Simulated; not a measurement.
`CBO[SiH2][SiH3]` + NH₃ → `CBN` + `O[SiH2][SiH3]`  (ligand exchange at a B–O bond)

Gas-phase electronic energies from the program, PBE0-D4/def2-TZVP geometries. CCSD(T)/CBS adds triple-zeta CCSD(T) − MP2 to the extrapolated MP2 energy (def2 sets, frozen cores). This one scheme is used for every species. Functionals use def2-TZVPP. One conformer a species, not always the lowest.

`CBO[SiH2][SiH3]`:

Cartesian coordinates in Å:
```
C -0.837 1.357 -1.323
B -0.395 -0.066 -1.800
O -0.200 -1.114 -0.963
Si -0.339 -1.316 0.679
Si 1.401 -0.229 1.813
H -1.052 1.451 -0.256
H -1.720 1.682 -1.884
H -0.053 2.080 -1.578
H -0.195 -0.284 -2.967
H -1.656 -0.805 1.153
H -0.289 -2.778 0.927
H 1.344 1.238 1.572
H 2.721 -0.737 1.353
H 1.270 -0.480 3.275
```

NH₃:

Z-matrix (Å, degrees):
```
N
H 1 1.013
H 1 1.013 2 107.1
H 1 1.013 2 107.1 3 -114.5
```

`CBN`:

Z-matrix (Å, degrees):
```
C
B 1 1.568
H 1 1.095 2 110.4
H 1 1.096 2 110.3 3 116.2
H 1 1.094 2 114.3 3 -121.9
N 2 1.392 1 122.0 3 122.1
H 2 1.202 1 121.0 3 -57.9
H 6 1.005 2 123.2 1 180.0
H 6 1.007 2 123.1 1 -0.0
```

`O[SiH2][SiH3]`:

```xyz
9

O    -1.619    1.085    0.702
Si   -0.823    0.313   -0.526
Si    1.287   -0.477    0.134
H    -1.791    0.586    1.501
H    -1.617   -0.839   -1.047
H    -0.690    1.321   -1.607
H     1.932   -1.208   -0.992
H     1.145   -1.419    1.281
H     2.177    0.638    0.555
```

(1) Is it downhill or uphill in electronic energy at CCSD(T)/CBS, and by how much? (Best estimate.)

(2) What do these levels give: ωB97M-V, LC-ωPBE, MP2/def2-SVP, HF/def2-TZVPP, CCSD/def2-TZVPP, SCS-MP2/def2-QZVPP? (Best estimate.)

Largest T1 diagnostic among the species: 0.013.

Answers

(1) The calculation gave: Nearly level: ΔE = +2.7 kJ/mol.

(2) The program gave: ωB97M-V 0.1, LC-ωPBE -6.2, MP2/def2-SVP 2.3, HF/def2-TZVPP 4.6, CCSD/def2-TZVPP 2.2, SCS-MP2/def2-QZVPP 2.4 kJ/mol.

From BLYP to BHLYP (50 % exact exchange), in def2-TZVPP and without D4, ΔE moves by +5.8 kJ/mol. The D4 term adds +8.2 kJ/mol with B3LYP and +5.0 kJ/mol with PBE0; it sums over pairs of atoms, weighted by their polarisabilities, and B3LYP, whose exchange is more repulsive, gets the larger term. Leaving LDA and LC-ωPBE aside and taking each functional with its dispersion term where it has one, the values, not all of them listed here, spread over 10.3 kJ/mol, from PBE-D4 to BHLYP-D4.

B3LYP here is the variant with VWN-RPA as its local correlation; programs differ in this.

Wall times of runs on species here (4 to 14 atoms): CCSD(T)/def2-SVP single point (4 runs), 0.51 to 9 s each on 2 to 4 threads; PBE0-D4/def2-TZVPP single point (4 runs), 0.46 to 5.5 s each on 2 to 4 threads; LC-wPBE/def2-TZVPP single point (2 runs), 0.75 to 3.9 s each on 2 to 4 threads; CCSD(T)/def2-QZVPP single point, 10 s on 2 threads; CCSD(T)/def2-TZVPP single point (4 runs), 1.6 s to 18 min each on 2 to 4 threads, plus one NVIDIA H100 GPU for one of the runs; PBE0-D4/def2-TZVP vibrational analysis (4 runs), 7.5 s to 4.1 min each on 2 to 4 threads. They ran on AMD EPYC 7R13 or Arm Neoverse V1 (where recorded). Some hosts and some GPUs were shared with other jobs. The program was a development build.
